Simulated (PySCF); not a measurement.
**Structure elucidation problem**

Molecular formula: C₆H₆BrN. Simulated spectra:

¹H NMR (300 MHz, computed): δ 7.56 (d, 1H), 7.28 (m, 1H), 6.83 (m, 1H), 6.82 (d, 1H), 4.04 (br s, 2H).

¹³C{¹H} NMR (computed): δ 152.6 (C), 140.3 (CH), 135.0 (CH), 127.2 (C), 123.6 (CH), 119.6 (CH).

Level of theory: NMR shieldings at B97-2/pcSseg-2/GIAO, PBE0-D3(BJ)/def2-TZVP structure, in PySCF 2.14.0 with density-fitted response routines (no relativistic terms, no solvent, rapidly exchanging positions averaged, a single conformation).

References, each an isolated molecule treated in the same way: ¹H, ¹³C vs TMS.

What is the structure?

Answers


The formula gives 4 degrees of unsaturation (1 ring in the answer). 6 carbon signals for 6 carbons: no two carbons are equivalent. Carbon types of the structure: 2 × C, 4 × CH, leaving 2 H on heteroatoms. δC 152.6: aromatic carbon bearing nitrogen; an ipso carbon deshielded by its heteroatom. δC 140.3, 135.0, 123.6, 119.6: aromatic CH. δC 127.2: aromatic carbon bearing bromine. δH 7.56, 7.28, 6.83, 6.82: hydrogen on an aromatic CH. δH 4.04: hydrogen on an aniline-type nitrogen; labile proton, position sensitive to the medium.

Structure: `Nc1ccccc1Br`.

This is the structure that produced the data.

The calculation has no spin–orbit term, so carbons bonded to Br come out too deshielded (the heavy-atom effect is absent). The OH or NH signal is concentration- and solvent-dependent in practice; the value given is the gas-phase one. Shifts are as computed. Against solution values, carbons near 30 ppm lie about +3 ppm off and those near 130 ppm about +7 ppm; carbons on Br a further +14 ppm. Of 1309 compounds with measured shifts, 239 miss one by over three times the rms of a fit or turn the order of signals round; such compounds aren't used in these exercises. No couplings were computed; multiplicities are counted from neighbouring protons, with m where these are inequivalent, close in shift, in a saturated or five-membered ring or joined by F or P, and br s for small geminal =CH2 splittings.

Run time: the B97-2/pcSseg-2 NMR shielding run behind this (14 atoms in its input) needed 4.1 min (wall time) on 2 threads of Intel Xeon at 2.5 GHz, with a peak memory of 2.8 GiB. The host was shared with other jobs.
